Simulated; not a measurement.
A set of 12 reactions (ligand exchange), with CCSD(T)/CBS values in kJ/mol:

```csv
reaction,ΔE
`C#CBF` + `[NH2][GeH2][OH]` → `[NH2][GeH2][O]BF` + `C#C`,-117.5
`[F][In]([F])[Br]` + CH₃OH → `C[O][In]([F])[F]` + HBr,110.6
`BNC(C)O` + `O[SiH2]S` → `BO[SiH2]S` + `CC(N)O`,20.0
`N=C[SiH2]F` + `N=C=O` → `O=C=N[SiH2]F` + `C=N`,-112.0
`C[SiH](O)O[SiH](O)O` + `[OH][GeH2][OH]` → `[OH][GeH2][O][SiH](O)O` + `C[SiH](O)O`,-3.3
`[F][Ge]([F])([F])[I]` + HBr → `[F][Ge]([F])([F])[Br]` + HI,5.2
`N=C(O)[SiH2][SiH3]` + `O=C(O)O` → `O=C(O)O[SiH2][SiH3]` + `N=CO`,-89.0
`[SiH3][AlH][Br]` + `[SiH3]S` → `[SiH3][AlH][S][SiH3]` + HBr,39.5
`[AlH2][Se][SiH3]` + `OB(S)Cl` → `[SiH3]OB(S)Cl` + `[AlH2][SeH]`,-18.4
`BCS[SiH2]F` + `O[SiH2][SiH3]` → `F[SiH2]O[SiH2][SiH3]` + `BCS`,-62.9
`C=CS[SiH2]N` + `CCO` → `CCO[SiH2]N` + `C=CS`,-42.2
`[CH3][GaH]/[N]=C\[SiH3]` + `C[SeH]` → `[CH3][GaH][Se]C` + `N=C[SiH3]`,-82.2
```

Computed with an electronic-structure code on PBE0-D4/def2-TZVP structures; ΔE is electronic, products minus reactants. CCSD(T)/CBS adds triple-zeta CCSD(T) − MP2 to the extrapolated MP2 energy (def2 sets, frozen cores). This one scheme is used for every species. DFT in def2-TZVPP. B3LYP here is the variant with VWN-RPA as its local correlation; programs differ in this. def2 core potentials past Kr. For Br, Ga, Ge, I, In, Se outer-core shells are correlated without core-valence functions, which leaves a few kJ/mol of doubt a bond. Scalar relativity is left out up to krypton. One conformer a species, not always the lowest.

(1) Give the mean, mean absolute and largest difference (level minus CCSD(T)/CBS, kJ/mol) for: r2SCAN-D4, B3LYP-D4, ωB97X-V, B2PLYP, PBE0, B3LYP, HF/def2-TZVPP, MP2/def2-TZVPP, CCSD/def2-TZVPP, HF/def2-QZVPP, SCS-MP2/def2-QZVPP, HF/CBS(def2), MP2/CBS(def2), CCSD/CBS(def2). (Best estimate.)

The largest T1 diagnostic in the set is 0.018, for `N=C=O` (customary mark 0.02).

CCSD(T)/CBS is a level of theory with its own doubt, and the functionals carry their triple-zeta basis error, so these figures describe this set and don't rank the functionals.

Answers

(1) Computed: 
```
             level  mean  mean absolute  largest
         r2SCAN-D4   2.4            2.8      5.9
          B3LYP-D4  -0.1            1.8      6.6
           ωB97X-V  -0.1            1.5     -3.0
            B2PLYP  -0.6            2.6      5.9
              PBE0   5.5            5.7     11.5
             B3LYP   0.8            3.5     10.2
     HF/def2-TZVPP  -6.6           14.3     23.9
    MP2/def2-TZVPP  -1.0            1.6     -5.7
   CCSD/def2-TZVPP  -2.7            3.5     -6.6
     HF/def2-QZVPP  -7.2           14.8    -23.9
SCS-MP2/def2-QZVPP  -2.0            2.8     -7.0
      HF/CBS(def2)  -7.3           14.9    -24.0
     MP2/CBS(def2)   0.7            2.1     -5.3
    CCSD/CBS(def2)  -1.1            2.5      4.1
```

Wall times of runs on species here (2 to 15 atoms): PBE0-D4/def2-TZVPP single point (46 runs), 0.35 to 4.7 s each on 2 to 4 threads, plus one NVIDIA H100 GPU for 4 of the runs; r2SCAN-D4/def2-TZVPP single point (46 runs), 0.65 to 7.5 s each on 2 to 4 threads, plus one NVIDIA H100 GPU for 4 of the runs; wB97X-V/def2-TZVPP single point (46 runs), 0.85 to 13 s each on 2 to 4 threads, plus one NVIDIA H100 GPU for 4 of the runs; PBE0-D4/def2-TZVP relaxation (46 runs), 2 s to 1.8 min each on 2 to 4 threads, plus one NVIDIA H100 GPU for 4 of the runs; CCSD(T)/def2-QZVPP single point (8 runs), 2.6 s to 9.2 min each on 2 to 4 threads; PBE0-D4/def2-TZVP vibrational analysis (37 runs), 3.5 s to 3.6 min each on 2 to 4 threads. They ran on various AMD EPYC, Arm Neoverse and Intel Xeon processors (where recorded). Some hosts and some GPUs were shared, and the program was a development build.
